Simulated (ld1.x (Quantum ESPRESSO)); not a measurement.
**Pseudopotential generation for uranium: ultrasoft, LDA (PZ), fully relativistic.**

ld1.x (Quantum ESPRESSO) 7.5 was run on this input:

```
&input
   title='U', zed=92., rel=2, dft='PZ', iswitch=3,
   config='[Rn] 5f3 6d1 7s2 7p0', rel_dist='average',
   nld=7, rlderiv=3.95, eminld=-6.0, emaxld=5.0, deld=0.02
 /
 &inputp
   pseudotype=3, tm=.true., lloc=-1, rcloc=1.85,
   nlcc=.true., rcore=1.10,
   which_augfun='PSQ', rmatch_augfun_nc=.true.,
   file_pseudopw='U.UPF', file_wfcaegen='ae.wfc', file_wfcncgen='nc.wfc', file_beta='beta', file_chi='chi', file_wfcusgen='us.wfc'
 /
8
6S  1  0   2.00   0.00  1.85  2.15  0.0
7S  2  0   2.00   0.00  1.85  2.15  0.0
6P  2  1   6.00   0.00  3.30  3.65  0.0
7P  3  1   0.00   0.00  3.30  3.65  0.0
6D  3  2   1.00   0.00  2.70  3.30  0.0
6D  3  2   0.00   1.70  2.70  3.30  0.0
5F  4  3   3.00   0.00  1.25  1.50  0.0
5F  4  3   0.00   4.95  1.25  1.50  0.0
 &test
   configts(1)='5f3 6s2 6p6 6d1 7s2 7p0'
 /
```

Command:

```bash
ld1.x < U.in > U.out
```

The program printed (shortened: banner, matrices, multipoles, cross overlaps and the repeated all-electron block are left out):

```
Program LD1 v.7.5
 classical turning point too close to mesh           7           0          -1
 classical turning point too close to mesh           7           1           1
 classical turning point too close to mesh           7           1          -2
     --------------------------- All-electron run ----------------------------

     U
     dirac relativistic calculation

     atomic number is 92.00
     dft =PZ   lsd =0 sic =0 latt =0  beta=0.20 tr2=1.0E-14
     Exchange-correlation= PZ
                           (   1   1   0   0   0   0   0)
     mesh =1291 r(mesh) =  99.80432 a.u. xmin = -7.00 dx = 0.01250
     1 Ry =  13.60569312 eV, c = 137.03599908

     n l j   nl                  e(Ry)          e(Ha)          e(eV)
     Spin orbit split results
     1 0 0.5 1S 1( 2.00)     -8507.4470     -4253.7235   -115749.7127
     2 0 0.5 2S 1( 2.00)     -1588.8977      -794.4488    -21618.0541
     2 1 0.5 2P 1( 2.00)     -1532.1450      -766.0725    -20845.8945
     2 1 1.5 2P 1( 4.00)     -1250.9484      -625.4742    -17020.0203
     3 0 0.5 3S 1( 2.00)      -401.0288      -200.5144     -5456.2750
     3 1 0.5 3P 1( 2.00)      -375.2561      -187.6280     -5105.6189
     3 1 1.5 3P 1( 4.00)      -310.4724      -155.2362     -4224.1927
     4 0 0.5 4S 1( 2.00)      -102.1035       -51.0517     -1389.1889
     4 1 0.5 4P 1( 2.00)       -90.5099       -45.2550     -1231.4504
     4 1 1.5 4P 1( 4.00)       -73.6013       -36.8006     -1001.3965
     3 2 1.5 3D 1( 4.00)      -269.6611      -134.8305     -3668.9260
     3 2 2.5 3D 1( 6.00)      -256.5155      -128.2578     -3490.0713
     5 0 0.5 5S 1( 2.00)       -22.7046       -11.3523      -308.9119
     5 1 0.5 5P 1( 2.00)       -18.1998        -9.0999      -247.6207
     5 1 1.5 5P 1( 4.00)       -14.1755        -7.0878      -192.8678
     4 2 1.5 4D 1( 4.00)       -55.1364       -27.5682      -750.1686
     4 2 2.5 4D 1( 6.00)       -52.0280       -26.0140      -707.8776
     6 0 0.5 6S 1( 2.00)        -3.5148        -1.7574       -47.8214
     5 2 1.5 5D 1( 4.00)        -7.5957        -3.7978      -103.3446
     5 2 2.5 5D 1( 6.00)        -7.0002        -3.5001       -95.2419
     4 3 2.5 4F 1( 6.00)       -27.7400       -13.8700      -377.4222
     4 3 3.5 4F 1( 8.00)       -26.9302       -13.4651      -366.4039
     6 1 0.5 6P 1( 2.00)        -2.2130        -1.1065       -30.1093
     6 1 1.5 6P 1( 4.00)        -1.5546        -0.7773       -21.1520
     5 3 2.5 5F 1( 1.29)        -0.2825        -0.1413        -3.8438
     5 3 3.5 5F 1( 1.71)        -0.2214        -0.1107        -3.0123
     6 2 1.5 6D 1( 0.40)        -0.2052        -0.1026        -2.7914
     6 2 2.5 6D 1( 0.60)        -0.1687        -0.0843        -2.2949
     7 0 0.5 7S 1( 2.00)        -0.3240        -0.1620        -4.4078
     7 1 0.5 7P 1( 0.00)        -0.1248        -0.0624        -1.6983
     7 1 1.5 7P 1( 0.00)        -0.0801        -0.0400        -1.0897
     Averaged results
     1 0     1S 1( 2.00)     -8507.4470     -4253.7235   -115749.7127
     2 0     2S 1( 2.00)     -1588.8977      -794.4488    -21618.0541
     2 1     2P 1( 6.00)     -1344.6806      -672.3403    -18295.3117
     3 0     3S 1( 2.00)      -401.0288      -200.5144     -5456.2750
     3 1     3P 1( 6.00)      -332.0670      -166.0335     -4518.0014
     4 0     4S 1( 2.00)      -102.1035       -51.0517     -1389.1889
     4 1     4P 1( 6.00)       -79.2375       -39.6188     -1078.0811
     3 2     3D 1(10.00)      -261.7737      -130.8869     -3561.6132
     5 0     5S 1( 2.00)       -22.7046       -11.3523      -308.9119
     5 1     5P 1( 6.00)       -15.5169        -7.7585      -211.1187
     4 2     4D 1(10.00)       -53.2714       -26.6357      -724.7940
     6 0     6S 1( 2.00)        -3.5148        -1.7574       -47.8214
     5 2     5D 1(10.00)        -7.2384        -3.6192       -98.4830
     4 3     4F 1(14.00)       -27.2773       -13.6386      -371.1260
     6 1     6P 1( 6.00)        -1.7741        -0.8870       -24.1378
     5 3     5F 1( 3.00)        -0.2476        -0.1238        -3.3687
     6 2     6D 1( 1.00)        -0.1833        -0.0916        -2.4935
     7 0     7S 1( 2.00)        -0.3240        -0.1620        -4.4078
     7 1     7P 1( 0.00)        -0.0950        -0.0475        -1.2926

     final scf error:  5.2E-15 reached in  25 iterations

     Etot =  -56137.564434 Ry,  -28068.782217 Ha, -763790.474365 eV

     Ekin =   68876.523146 Ry,   34438.261573 Ha,  937112.837298 eV
     Encl = -145030.216187 Ry,  -72515.108093 Ha,-1973236.614997 eV
     Eh   =   20945.049845 Ry,   10472.524922 Ha,  284971.920637 eV
     Exc  =    -928.921238 Ry,    -464.460619 Ha,  -12638.617302 eV

     normalization and overlap integrals

     s(1S/1S) =  1.000000  <r> =   0.0136  <r2> =    0.0003  r(max) =   0.0082
     s(2S/2S) =  1.000000  <r> =   0.0565  <r2> =    0.0039  r(max) =   0.0481
     s(2P/2P) =  1.000000  <r> =   0.0458  <r2> =    0.0027  r(max) =   0.0352
     s(2P/2P) =  1.000000  <r> =   0.0560  <r2> =    0.0038  r(max) =   0.0435
     s(3S/3S) =  1.000000  <r> =   0.1472  <r2> =    0.0250  r(max) =   0.1375
     s(3P/3P) =  1.000000  <r> =   0.1383  <r2> =    0.0224  r(max) =   0.1275
     s(3P/3P) =  1.000000  <r> =   0.1567  <r2> =    0.0286  r(max) =   0.1445
     s(4S/4S) =  1.000000  <r> =   0.3201  <r2> =    0.1158  r(max) =   0.3060
     s(4P/4P) =  1.000000  <r> =   0.3184  <r2> =    0.1156  r(max) =   0.3022
     s(4P/4P) =  1.000000  <r> =   0.3551  <r2> =    0.1433  r(max) =   0.3339
     s(3D/3D) =  1.000000  <r> =   0.1351  <r2> =    0.0214  r(max) =   0.1112
     s(3D/3D) =  1.000000  <r> =   0.1405  <r2> =    0.0231  r(max) =   0.1154
     s(5S/5S) =  1.000000  <r> =   0.6672  <r2> =    0.4979  r(max) =   0.6317
     s(5P/5P) =  1.000000  <r> =   0.6943  <r2> =    0.5416  r(max) =   0.6559
     s(5P/5P) =  1.000000  <r> =   0.7741  <r2> =    0.6728  r(max) =   0.7249
     s(4D/4D) =  1.000000  <r> =   0.3518  <r2> =    0.1427  r(max) =   0.3217
     s(4D/4D) =  1.000000  <r> =   0.3628  <r2> =    0.1515  r(max) =   0.3339
     s(6S/6S) =  1.000000  <r> =   1.4725  <r2> =    2.4229  r(max) =   1.3542
     s(5D/5D) =  1.000000  <r> =   0.8681  <r2> =    0.8564  r(max) =   0.7813
     s(5D/5D) =  1.000000  <r> =   0.8966  <r2> =    0.9134  r(max) =   0.8112
     s(4F/4F) =  1.000000  <r> =   0.3521  <r2> =    0.1453  r(max) =   0.2839
     s(4F/4F) =  1.000000  <r> =   0.3576  <r2> =    0.1497  r(max) =   0.2874
     s(6P/6P) =  1.000000  <r> =   1.6495  <r2> =    3.0612  r(max) =   1.4780
     s(6P/6P) =  1.000000  <r> =   1.8948  <r2> =    4.0494  r(max) =   1.6748
     s(5F/5F) =  1.000000  <r> =   1.4785  <r2> =    2.7691  r(max) =   1.0547
     s(5F/5F) =  1.000000  <r> =   1.5353  <r2> =    3.0212  r(max) =   1.0814
     s(6D/6D) =  1.000000  <r> =   3.1448  <r2> =   11.8302  r(max) =   2.3472
     s(6D/6D) =  1.000000  <r> =   3.3643  <r2> =   13.5982  r(max) =   2.4986
     s(7S/7S) =  1.000000  <r> =   4.0335  <r2> =   18.3870  r(max) =   3.4581
     s(7P/7P) =  1.000000  <r> =   5.3100  <r2> =   32.2646  r(max) =   4.4403
     s(7P/7P) =  1.000000  <r> =   6.2209  <r2> =   44.3534  r(max) =   5.1588

     ------------------------ End of All-electron run ------------------------

     --------------------- Generating US pseudopotential ---------------------

      Generating local potential from pseudized AE potential:
      Matching radius rcloc =   1.8500

      Local pseudo, rcloc= 1.828 Estimated cut-off energy=     7.51 Ry

      Computing core charge for nlcc:

       r > 1.11 : true rho core
       r < 1.11 : rho core = a sin(br)/r    a=  23.12  b=   2.40

      Integrated core pseudo-charge :  13.99

     Fully relativistic calculation: |psi|^2

     Wfc 6S LC norm =  0.99970646 SC norm =  0.00029354 missing  0.00000000

     Wfc 7S LC norm =  0.99996302 SC norm =  0.00003574 missing  0.00000125

     Wfc 6P LC norm =  0.99976673 SC norm =  0.00023326 missing  0.00000000

     Wfc 6P LC norm =  0.99982264 SC norm =  0.00017731 missing  0.00000005

     Wfc 7P LC norm =  0.99998003 SC norm =  0.00001985 missing  0.00000012

     Wfc 7P LC norm =  0.99998548 SC norm =  0.00001266 missing  0.00000186

     Wfc 6D LC norm =  0.99993609 SC norm =  0.00006389 missing  0.00000002

     Wfc 6D LC norm =  0.99994445 SC norm =  0.00005366 missing  0.00000189

     Wfc 5F LC norm =  0.99970555 SC norm =  0.00029445 missing  0.00000000

     Wfc 5F LC norm =  0.99972135 SC norm =  0.00027846 missing  0.00000018
      Wfc-us  6S rcutus= 2.124  Estimated cut-off energy=    12.02 Ry
      Wfc-us  7S rcutus= 2.124  Estimated cut-off energy=    23.26 Ry
      Wfc-us  6P rcutus= 3.681  Estimated cut-off energy=     6.78 Ry
      Wfc-us  6P rcutus= 3.681  Estimated cut-off energy=     6.58 Ry
      Wfc-us  7P rcutus= 3.681  Estimated cut-off energy=     5.28 Ry
      Wfc-us  7P rcutus= 3.681  Estimated cut-off energy=    12.31 Ry
      Wfc-us  6D rcutus= 3.331  Estimated cut-off energy=    10.36 Ry
      Wfc-us  6D rcutus= 3.331  Estimated cut-off energy=    10.29 Ry
      Wfc-us  6D rcutus= 3.331  Estimated cut-off energy=    19.68 Ry
      Wfc-us  6D rcutus= 3.331  Estimated cut-off energy=    19.43 Ry
      Wfc-us  5F rcutus= 1.497  Estimated cut-off energy=    69.79 Ry
      Wfc-us  5F rcutus= 1.497  Estimated cut-off energy=    69.65 Ry
      Wfc-us  5F rcutus= 1.497  Estimated cut-off energy=   116.82 Ry
      Wfc-us  5F rcutus= 1.497  Estimated cut-off energy=   115.75 Ry

     Q pseudized with Bessel functions
     Expected ecutrho=     414.9746 due to l1=  3   l2=  3

     ------------------- End of pseudopotential generation -------------------

 classical turning point too close to mesh           7           0          -1
 classical turning point too close to mesh           7           1           1
 classical turning point too close to mesh           7           1          -2
     Computing logarithmic derivative in   3.94315

       Warning: n=3, l=1 expected 1 nodes, found 0
       Setting wfc to zero for this iteration
       (This warning will only be printed once per wavefunction)

       Zero norm: self consistency problem; state:  9 (l=  1, j=0.5)
     Computing logarithmic derivative in   3.94315
     Computing the partial wave expansion
     R is outside the sphere for l=    0 j= 0.50
     R is outside the sphere for l=    0 j= 0.50
     R is outside the sphere for l=    1 j= 0.50
     R is outside the sphere for l=    1 j= 0.50
     R is outside the sphere for l=    1 j= 1.50
     R is outside the sphere for l=    1 j= 1.50
     R is outside the sphere for l=    2 j= 1.50
     R is outside the sphere for l=    2 j= 1.50
     R is outside the sphere for l=    2 j= 2.50
     R is outside the sphere for l=    2 j= 2.50
     R is outside the sphere for l=    3 j= 2.50
     R is outside the sphere for l=    3 j= 2.50
     R is outside the sphere for l=    3 j= 3.50
     R is outside the sphere for l=    3 j= 3.50

     ---------------------- Testing the pseudopotential ----------------------

     U
     dirac relativistic calculation

     atomic number is 92.00   valence charge is 14.00
     dft =PZ   lsd =0 sic =0 latt =0  beta=0.20 tr2=1.0E-14
     mesh =1291 r(mesh) =  99.80432 xmin = -7.00 dx = 0.01250

     n l  j  nl             e AE (Ry)       e PS (Ry)    De AE-PS (Ry)
     4 3 2.5 5F   1( 1.29)       -0.28251       -0.28250       -0.00001
     4 3 3.5 5F   1( 1.71)       -0.22140       -0.22141        0.00000
     1 0 0.5 6S   1( 2.00)       -3.51481       -3.51481       -0.00000
     2 1 0.5 6P   1( 2.00)       -2.21299       -2.21299       -0.00000
     2 1 1.5 6P   1( 4.00)       -1.55464       -1.55464       -0.00000
     3 2 1.5 6D   1( 0.40)       -0.20517       -0.20517       -0.00000
     3 2 2.5 6D   1( 0.60)       -0.16867       -0.16867        0.00000
     2 0 0.5 7S   1( 2.00)       -0.32397       -0.32396       -0.00000
     3 1 0.5 7P   1( 0.00)       -0.12483       -0.12483        0.00000
     3 1 1.5 7P   1( 0.00)       -0.08009       -0.08009       -0.00000

     eps = 2.4E-17  iter =  8

     Etot =  -56137.564434 Ry,  -28068.782217 Ha, -763790.474365 eV
     Etotps =  -131.580891 Ry,     -65.790445 Ha,   -1790.249224 eV

     Ekin =      34.796118 Ry,      17.398059 Ha,     473.425303 eV
     Encl =    -230.494422 Ry,    -115.247211 Ha,   -3136.036375 eV
     Ehrt =      88.205358 Ry,      44.102679 Ha,    1200.095033 eV
     Ecxc =     -43.263028 Ry,     -21.631514 Ha,    -588.623488 eV
     (Ecc =     -26.547903 Ry,     -13.273952 Ha,    -361.202627 eV)
     Epseu=      19.175084 Ry,       9.587542 Ha,     260.890304 eV

     ---------------------- End of pseudopotential test ----------------------
```

An occupied level of the Bessel-basis test differs from the generator's by 0.02 Ry, so cutoffs and ghosts were not judged. Its overlap operator is not positive definite in a basis up to 400 Ry (lowest eigenvalue p3/2 -0.57, d3/2 -0.19, d5/2 -0.12), so the file is unfit for use: the generalised eigenproblem breaks down once the basis is large enough, and its test numbers describe a broken file.

Generation and configuration tests took about 3.3 s on one core of a shared server CPU.
